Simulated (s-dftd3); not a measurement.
C₃H₉OSi, charge +1, singlet, at a GFN2-xTB geometry (a state made from the parent by changing its charge); D3(op) for tpssh in s-dftd3.

Input for s-dftd3:
```
$ s-dftd3 mol.xyz --op tpssh --json dftd3.json --noedisp --grad

# file mol.xyz
14

C      1.40616693    -1.59921374    -0.31995285
C      1.79401661    -0.14021016    -0.21264551
O      0.68443354     0.70445607     0.06635947
Si    -0.85297082     0.90410602     0.23976636
C     -2.17600773    -0.40790840     0.05387261
H      2.29402823    -2.18794393    -0.53168011
H      0.69386912    -1.74957003    -1.12767145
H      0.97746640    -1.95207760     0.61484917
H      2.51029938     0.01941148     0.59779937
H      2.23076094     0.22188191    -1.14742228
H     -0.98918315     2.30504349     0.55186372
H     -2.53508052    -0.47107097    -0.97637970
H     -1.81174237    -1.40148815     0.33119651
H     -3.04934977    -0.19332543     0.67219459
```

It wrote (shortened):

```
-----------------------------------
 s i m p l e   D F T - D 3  v1.4.0
-----------------------------------

Optimized power damping: tpssh-D3(op)
--------------------
   s6        1.0000
   s8        0.4319
   s9        0.0000
   a1        0.5750
   a1        3.0000
  alp       14.0000
 beta        8.0000
--------------------

Dispersion energy:      -5.3870335555998E-03 Eh

Gradient norm:           8.5629807354501E-04 Eh/a0
--------------------------------------------------
     #    Z           dE/dx      dE/dy      dE/dz
--------------------------------------------------
     1    6 C     1.221E-04  2.941E-04  2.485E-05
     2    6 C    -1.631E-05 -9.416E-05 -3.095E-06
     3    8 O     1.081E-04 -3.661E-05 -7.111E-06
     4   14 Si   -2.977E-04 -2.455E-04 -4.128E-05
     5    6 C    -3.277E-04  9.743E-05  3.725E-05
     6    1 H     4.971E-05  1.082E-04  6.748E-06
     7    1 H     2.712E-04  3.215E-06 -4.665E-05
     8    1 H     2.425E-04 -5.529E-06 -7.705E-06
     9    1 H     5.107E-05 -1.618E-04 -5.010E-05
    10    1 H     4.834E-05 -1.635E-04  9.780E-06
    11    1 H     8.578E-05  7.526E-05  7.702E-06
    12    1 H    -6.953E-05  4.347E-05  6.225E-05
    13    1 H    -3.074E-04  8.946E-05  4.226E-05
    14    1 H     3.996E-05 -4.024E-06 -3.489E-05
--------------------------------------------------

Virial:
--------------------------------------------------
      component           x          y          z
--------------------------------------------------
          x       4.696E-03 -1.216E-03 -5.391E-04
          y      -1.216E-03 -1.866E-03 -1.470E-04
          z      -5.391E-04 -1.470E-04 -1.484E-04
--------------------------------------------------

[Info] JSON dump of results written to 'dftd3.json'
```
